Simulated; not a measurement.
The numbers below are computed, except where a source is named.
All-electron atom: Ds in [Rn] 5f14 6d9 7s1 (a chosen configuration; the ground configuration is not known). Code: a radial shooting solver on a logarithmic mesh with Libxc functionals. Model: scalar-relativistic Kohn-Sham, LDA (Slater exchange, Perdew-Wang correlation), spin-polarised, spherical densities, point nucleus; open shells are filled with parallel spins first (spin-orbit coupling, left out, can overturn this in heavy ions).

Normalised radial functions P(r) = r R(r), r in bohr:

r	5f up	6p up	7s down
0.0008552	0.0000	0.0043	0.0434
0.001168	0.0000	0.0069	0.0496
0.001596	0.0000	0.0111	0.0555
0.00218	0.0000	0.0177	0.0602
0.002979	0.0000	0.0279	0.0623
0.004102	0.0000	0.0440	0.0597
0.005604	0.0001	0.0673	0.0500
0.007656	0.0002	0.0999	0.0305
0.01046	0.0006	0.1417	0.0002
0.01429	0.0018	0.1874	-0.0381
0.01952	0.0052	0.2215	-0.0741
0.02667	0.0145	0.2149	-0.0878
0.03644	0.0381	0.1309	-0.0565
0.04978	0.0925	-0.0437	0.0238
0.068	0.2028	-0.2420	0.1078
0.0929	0.3867	-0.2919	0.1036
0.1269	0.6096	-0.0458	-0.0316
0.1748	0.7283	0.3413	-0.1634
0.2388	0.5108	0.3406	-0.0633
0.3262	-0.1213	-0.2065	0.1826
0.4457	-0.8844	-0.5968	0.1695
0.6088	-1.2761	-0.1225	-0.1740
0.8318	-1.1074	0.7503	-0.3396
1.136	-0.6567	1.0851	-0.0173
1.552	-0.2728	0.7673	0.4741
2.121	-0.0779	0.3222	0.7055
2.897	-0.0143	0.0802	0.6035
3.958	-0.0015	0.0107	0.3512
5.407	-0.0001	0.0006	0.1375
7.387	0.0000	0.0000	0.0333

5f up: eigenvalue -55.787 eV, 1 radial node at r = 0.310 bohr, <r> = 0.753 bohr, 90 % of the charge inside 1.14 bohr. 6p up: eigenvalue -53.158 eV, 4 radial nodes at r = 0.0465, 0.132, 0.295, 0.636 bohr, <r> = 1.23 bohr, 90 % of the charge inside 1.76 bohr. 7s down (empty): eigenvalue -7.908 eV, 6 radial nodes at r = 0.0105, 0.0460, 0.120, 0.259, 0.527, 1.15 bohr, <r> = 2.65 bohr, 90 % of the charge inside 3.93 bohr.

Cost: the calculation behind this took 0.66 s on one thread (processor not recorded).
